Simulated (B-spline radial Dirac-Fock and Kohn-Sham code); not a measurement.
## Photoelectron lines of Rf²⁺ at 60 eV

System: Rf²⁺, [Rn] 5f14 7s2 (predicted ground configuration).

Calculated with a radial atomic solver, using a relativistic central-field model (Hartree-Slater potential of the initial state, Latter tail, multipole expansion of the photon field, Dirac-Fock thresholds). The asymmetry parameter β is from the dipole term alone. Kinetic energies are from the vacuum level.

The last column is dσ/dΩ = σ/(4π) · [1 − (β/2) P₂(cos θ)] at θ = 0° from the beam of unpolarised light.

```csv
subshell,electrons,binding (eV),kinetic (eV),σ (kb),β,dσ/dΩ (kb/sr)
5f5/2,6,43.73,16.27,3440,1.04,131
5f7/2,8,40.84,19.16,6070,0.78,294
6p3/2,4,53.20,6.80,1900,1.90,7.77
7s,2,22.14,37.86,79.2,-0.71,8.54
```

Branching ratios of the spin-orbit partners (statistical value in brackets): 5f 1.77 (1.33).

At such low photon energies correlation between channels can change these cross sections by tens of per cent.
